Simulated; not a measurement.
input.yaml

```yaml
crystal:
  periodic: [false, false, false]
  atoms:
    - { symbol: Si, position_ang: [0.0, 0.0, 0.0] }
    - { symbol: H, position_ang: [0.0, 0.0, 1.71] }
    - { symbol: O, position_ang: [1.5842, 0.0, -0.5594] }
    - { symbol: Si, position_ang: [2.4906, -1.3762, -0.8866] }
    - { symbol: H, position_ang: [1.6598, -2.3521, -1.5857] }
    - { symbol: H, position_ang: [3.6318, -1.0202, -1.7249] }
    - { symbol: H, position_ang: [2.9691, -1.9538, 0.366] }
    - { symbol: F, position_ang: [-0.7489, 1.2974, -0.5295] }
    - { symbol: O, position_ang: [-0.7913, -1.3709, -0.5594] }
    - { symbol: H, position_ang: [-1.2459, -1.8365, 0.2129] }
    - { symbol: O, position_ang: [0.0, 0.0, 3.02] }
    - { symbol: H, position_ang: [-0.5144, -0.8011, 3.3571] }
magnetization:
  spin_polarized: true
  initial_magnetization: 1
basis:
  gaussian: { orbitals: def2-SVP }
hamiltonian:
  xc: hf
relax:
  f_tol: 0.15
  max_steps: 25
  restrain:
    - { distance: [1, 10], at: 2.21, k: 30.0 }
    - { distance: [0, 1], at: 1.46, k: 30.0 }
output:
  orbitals: {}
```

Run as:

```bash
$ dft run input.yaml --threads 4 --pin off --max-ram 5120MiB --backend cpu --events-out ev --progress --plain --runs-dir out
```

Hardware: 4 threads of Arm Neoverse V1, on a shared host.

**Question.** Roughly how long does this run take, and how much memory?

**Answer.** 55 s, with a peak of 0.53 GiB, for 19 ionic steps.
